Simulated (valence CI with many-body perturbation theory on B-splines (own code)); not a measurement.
The numbers below are computed, except where a source is named.
# Energy levels of Es⁴⁸⁺

Level of theory: configuration interaction combined with many-body perturbation theory (CI+MBPT): five valence electrons over a frozen Dirac-Fock core [Kr] 4d10, a basis of 7 s, 7 p, 7 d, 7 f, 4 g, 2 h functions for each j, with the one-electron correlation potential Σ1 (screened to all orders), the two-electron term Σ2, the three-electron term Σ3, Breit, model QED; selected single and double excitations, second order for the rest, scaled by the run's own slope (own B-spline code, finite nucleus).

The last digits are not significant, and no measured levels were compared; by estimate large intervals hold to a few tenths of a per cent, small ones and those within an open d or f shell to about a per cent. Among the levels kept, up to 920 cm⁻¹ of a level comes from second order outside the variational space, and about a tenth of that is noise between levels of different J, which matters for small intervals. Only levels of the ground parity were solved; by the run's estimate the other parity begins above the list, which can be wrong where configurations are misplaced.

Levels 181 to 194 of 194, with energies above the lowest level, (4f5/2^5) J=5/2. "Leading %" is the weight of the configuration and term that name the level; weights of strongly mixed levels are sums over their largest components and can fall short. In the jj column 3d3/2^4 stands for four electrons in 3d with j = 3/2.

```tsv
No.	Configuration	Term	J	E (eV)	Leading %	Leading jj	Second component
181	4f5	2F°	5/2	108.46	32	4f5/2 4f7/2^4 (88 %)	24 % 4f5 4F°
182	4f5	4I°	15/2	109.32	38	4f7/2^5 (75 %)	33 % 4f5 2K°
183	4f5	2G°	9/2	109.39	51	4f5/2 4f7/2^4 (79 %)	24 % 4f5 2H°
184	4f5	2F°	7/2	109.62	53	4f5/2^2 4f7/2^3 (60 %)	27 % 4f5 2G°
185	4f5	2G°	7/2	110.36	40	4f5/2 4f7/2^4 (76 %)	38 % 4f5 2F°
186	4f5	2K°	13/2	110.98	51	4f5/2 4f7/2^4 (92 %)	33 % 4f5 2I°
187	4f5	2H°	11/2	111.71	57	4f5/2 4f7/2^4 (60 %)	17 % 4f5 2I°
188	4f5	2G°	9/2	112.58	36	4f7/2^5 (75 %)	29 % 4f5 2H°
189	4f5	2D°	5/2	112.84	59	4f5/2^2 4f7/2^3 (63 %)	27 % 4f5 2F°
190	4f5	2D°	3/2	113.89	48	4f7/2^5 (68 %)	25 % 4f5 2P°
191	4f5	2P°	1/2	116.53	87	4f5/2 4f7/2^4 (88 %)	12 % 4f5 4D°
192	4f5	2H°	9/2	117.84	44	4f5/2 4f7/2^4 (73 %)	40 % 4f5 2G°
193	4f5	2F°	7/2	118.31	59	4f5/2 4f7/2^4 (58 %)	28 % 4f5 2G°
194	4f5	2H°	11/2	119.68	56	4f7/2^5 (59 %)	14 % 4f5 2I°
```

Where two levels of one J and parity lie close, their mixing, g and order are uncertain.

The calculation behind this took 5.1 min (wall time) on one thread of Intel Xeon at 2.3 GHz. The host was shared with other jobs, which can slow a run.
